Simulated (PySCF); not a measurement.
## Finite-field polarisability of Ga⁺ (gallium, charge +1)

[Ar] 3d10 4s2, closed-shell 1S. All numbers are calculated (PySCF 2.14, scalar relativity by spin-free X2C-1e, in ANO-RCC-VTZP (6s5p3d1f, 43 functions)). Frozen: [Ar] 3d10. Energy changes in a uniform field (μhartree):

| axis | F (au) | HF | MP2 | CCSD | CCSD(T) |
| --- | --- | --- | --- | --- | --- |
| x | 0.0031 | -101.314 | -96.933 | -94.437 | -94.437 |
| x | 0.0062 | -405.291 | -387.772 | -377.791 | -377.791 |

Q: Derive α along x at CCSD(T) from the two fields.

A: With ΔE = −αF²/2 − γF⁴/24, α = −(16 ΔE(F) − ΔE(2F))/(6F²) = 19.65 bohr³.

Q: And the mean polarisability at each level?

A: HF 21.08, MP2 20.17, CCSD 19.65, CCSD(T) 19.65 bohr³.

The basis has no added diffuse functions, which lowers α.
